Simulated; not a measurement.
Reactions of C₂H₉ClSi₂, SMILES `C[SiH](C)[SiH2]Cl`.

Calculated with an electronic-structure code (gas phase, PBE0-D4/def2-TZVP geometries, no zero-point term in ΔE). CBS: MP2 limit from def2 TZ/QZ plus the TZ coupled-cluster correction, frozen cores. This one scheme is used for every species. DFT in def2-TZVPP. For Br, Se, V outer-core shells are correlated without core-valence functions, which leaves a few kJ/mol of doubt a bond. Scalar relativity is left out up to krypton. Each species was taken in one conformer, which may not be the lowest.

```tsv
reaction	CCSD(T)/CBS(def2) (kJ/mol)
`C[SiH](C)[SiH2]Cl` + `FC(F)(F)[SeH]` → `C[SiH](F)[SiH2]Cl` + `CC(F)(F)[SeH]`	-154
`C[SiH](C)[SiH2]Cl` + `FC(Cl)Br` → `C[SiH](F)[SiH2]Cl` + `CC(Cl)Br`	?
`C[SiH](C)[SiH2]Cl` + `F[Si](S)(Cl)Cl` → `F[Si](Cl)(Cl)S[SiH2]Cl` + `C[SiH2]C`	-66
`C[SiH](C)[SiH2]Cl` + `[NH]=[V]([NH2])([NH2])[NH2]` → `C[N]=[V]([NH2])([NH2])[NH2]` + `C[SiH2][SiH2]Cl`	45
```

Question: Fill in the missing values. (An estimate is asked.)

Answer: The calculation gave: `C[SiH](C)[SiH2]Cl` + `FC(Cl)Br` → `C[SiH](F)[SiH2]Cl` + `CC(Cl)Br`: -189.8 kJ/mol.

Largest T1 diagnostic: 0.032, for `[NH]=[V]([NH2])([NH2])[NH2]`, so its coupled-cluster energy is less sure.

Wall-clock times of runs on species here: PBE0-D4/def2-TZVP vibrational analysis (9 runs), 55 s to 7.8 min each. They ran on 2 to 4 threads of various AMD EPYC, Arm Neoverse and Intel Xeon processors (where recorded), plus one NVIDIA H100 GPU for 2 of the runs. Some shared hosts and GPUs; development build.
